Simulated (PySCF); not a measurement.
Work out the structure from these simulated measurements.

Formula: C5H7NOSi.

* Rotational structure: rotational constants A, B, C: 4.119, 1.092, 0.872 GHz [PBE0-D3(BJ)/def2-SVP]
* 1H NMR: chemical shifts (computed TMS as zero) by class: 8.19 (1 H), 6.69 (1 H), 6.49 (1 H), 6.39 (1 H), 5.90 (1 H), 4.71 (2 H) ppm [GIAO B3LYP/pcSseg-1]
* UV, strongest line: among the 10 lowest singlet transitions: S6 at 5.93 eV (209 nm, f = 0.511) [TDDFT PBE0/def2-SVPD]
* UV, first state: lowest singlet excitation: 4.09 eV (303 nm, f = 0.028) [TDDFT PBE0/def2-SVPD]
* Dipole: 3.94 D [PBE0/def2-SVPD]
* 13C NMR: chemical shifts (computed TMS as zero) by class: 159.2 (1 C), 155.3 (1 C), 154.9 (1 C), 138.9 (1 C), 103.6 (1 C) ppm [GIAO B3LYP/pcSseg-1]
* NMR, other nuclei: isotropic shieldings of nuclei other than C and H, by class: 88 (1 N), -146 (1 O), 375 (1 Si) ppm [GIAO B3LYP/pcSseg-1]
* Valence photoelectron: vertical ionisation energy: 8.34 eV [ΔSCF PBE0/def2-SVPD]

The electronic properties come from PySCF, for the isolated species, density fitting. Levels stand in brackets. The structure is a single PBE0-D3(BJ)/def2-SVP conformer in the gas phase; no vibrational or solvent corrections. NMR classes are plain means over equivalent atoms (diastereotopic ones count apart unless rotation or inversion swaps them), as if these changed places fast.

**Question.** Propose a structure and show how it fits.

**Answer.** Numbering: `[O:1]=[CH:2][NH:3][C:4]1=[CH:5][SiH2:6][CH:7]=[CH:8]1`. Its formula, C5H7NOSi, gives 4 degrees of unsaturation: 1 ring and 3 π bonds in the structure found. 5 carbons fall into 5 classes; from least to most shielded: amide carbonyl carbon [C2] (159.2 ppm), alkene CH carbon [C8] (155.3 ppm), vinylic carbon bearing nitrogen [C4] (154.9 ppm), alkene CH carbon [C7] (138.9 ppm), alkene CH carbon [C5] (103.6 ppm). Hydrogen classes from least to most shielded: 1 H on an amide carbonyl carbon, C2 (8.19 ppm), 1 H on an alkene CH carbon, C5 (6.69 ppm), 1 H on an alkene CH carbon, C8 (6.49 ppm), 1 H on an alkene CH carbon, C7 (6.39 ppm), 1 H on an amide nitrogen, N3 (5.90 ppm), 2 H on an SiH2 silicon, Si6 (4.71 ppm). The other shieldings belong to: 88 ppm, amide nitrogen [N3]; -146 ppm, amide oxygen [O1]; 375 ppm, SiH2 silicon [Si6]. S1 is mainly HOMO→LUMO (weight 0.98); the largest Löwdin shares of the orbital it empties are 0.32 on an alkene CH carbon, 0.18 on the vinylic carbon bearing nitrogen, 0.14 on an alkene CH carbon and 0.11 on the amide nitrogen, of the orbital it fills 0.18 on an alkene CH carbon, 0.17 on an alkene CH carbon, 0.15 on an alkene CH carbon and 0.14 on the vinylic carbon bearing nitrogen. The optimised geometry has point group Cs and is an asymmetric top. Structure: `O=CNC1=C[SiH2]C=C1`. Computed isomers that give other values at the same levels: `O=C=N[SiH]1CC=CC1` (rotational constant A: 3.672 GHz; this holds for the one conformer computed); `[SiH3]Oc1ccccn1` (lowest singlet excitation: 5.15 eV (241 nm, f = 0.062)); `[SiH3]Oc1ccncc1` (rotational constant A: 5.095 GHz; this holds for the one conformer computed). The assignments are read from this structure; whether some other isomer fits the data as well wasn't checked.

Conformer computed: `[O:1]=[CH:2][NH:3][C:4]1=[CH:5][SiH2:6][CH:7]=[CH:8]1`: O1–C2–N3–C4 0°, C2–N3–C4–C5 1°.

Wall times with 15 atoms in the input: B3LYP/pcSseg-1 NMR shielding, 44 s; PBE0-D3(BJ)/def2-SVP geometry optimisation (3 runs), 73 s to 3.2 min each; TDDFT PBE0/def2-SVPD (2 runs), 94 s to 3.7 min each. They ran on one thread of Arm Neoverse N1 (where recorded). This isn't a like-for-like benchmark. Some hosts were shared, so the times are rough.
